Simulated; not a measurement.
Reactions of `FBN[SiH3]`.

Gas-phase electronic energies from the program, PBE0-D4/def2-TZVP geometries. CCSD(T)/CBS is the MP2 limit (def2-TZVPP, def2-QZVPP) plus CCSD(T) − MP2 in def2-TZVPP, frozen cores. This one scheme is used for every species, atoms too. DFT in def2-TZVPP. No spin–orbit coupling; open shells (•) take unrestricted orbitals. Spin–orbit coupling would lower the free atoms: a little for B, F, Si. def2 core potentials past Kr. Bonds to As, Ga, Sn are less sure, by a few kJ/mol each and by 10 to 20 or more in all where they break to atoms, as the def2 sets lack core-valence functions. Scalar relativity is left out up to krypton. Each species was taken in one conformer, which may not be the lowest.

| reaction | CCSD(T)/CBS(def2) (eV) |
| --- | --- |
| `FBN[SiH3]` + `O[SiH3]` → `FBO[SiH3]` + `N[SiH3]` | -0.18 |
| `FBN[SiH3]` + `N=C(N)O` → `N/C(O)=N\[SiH3]` + `NBF` | -0.24 |
| `FBN[SiH3]` + `BN` → `BNBN[SiH3]` + H–F | 0.67 |
| `FBN[SiH3]` + `N[CH2][SnH3]` → `FBN[CH2][SnH3]` + `N[SiH3]` | ? |
| `FBN[SiH3]` + `[AsH3]` → `FB[AsH2]` + `N[SiH3]` | 1.26 |
| `FBN[SiH3]` → B• + F• + 5 H• + N• + Si• | 33.85 |
| `FBN[SiH3]` + `CNC` → `CN(C)BF` + `N[SiH3]` | -0.16 |
| `FBN[SiH3]` + `[OH][Ga]([OH])[OH]` → `[OH][Ga]([OH])[O][SiH3]` + `NBF` | ? |
| `FBN[SiH3]` + H₂ → `BN[SiH3]` + H–F | 1.20 |
| `FBN[SiH3]` + SiH₄ → `[SiH3]BN[SiH3]` + H–F | ? |

**Question.** Fill in the missing values. (Best estimate.)

**Answer.** The calculation gave: `FBN[SiH3]` + `N[CH2][SnH3]` → `FBN[CH2][SnH3]` + `N[SiH3]`: -0.10 eV; `FBN[SiH3]` + `[OH][Ga]([OH])[OH]` → `[OH][Ga]([OH])[O][SiH3]` + `NBF`: -0.59 eV; `FBN[SiH3]` + SiH₄ → `[SiH3]BN[SiH3]` + H–F: +1.62 eV.

Largest T1 diagnostic: 0.014, for `[OH][Ga]([OH])[OH]`.

Wall-clock times of runs on species here (2 to 13 atoms): PBE0-D4/def2-TZVPP single point (22 runs), 0.05 to 6.5 s each; PBE0-D4/def2-TZVP vibrational analysis (18 runs), 0.15 s to 3.5 min each. They ran on 2 to 4 threads of various AMD EPYC, Arm Neoverse and Intel Xeon processors (where recorded). Some hosts were shared with other jobs. The program was a development build.
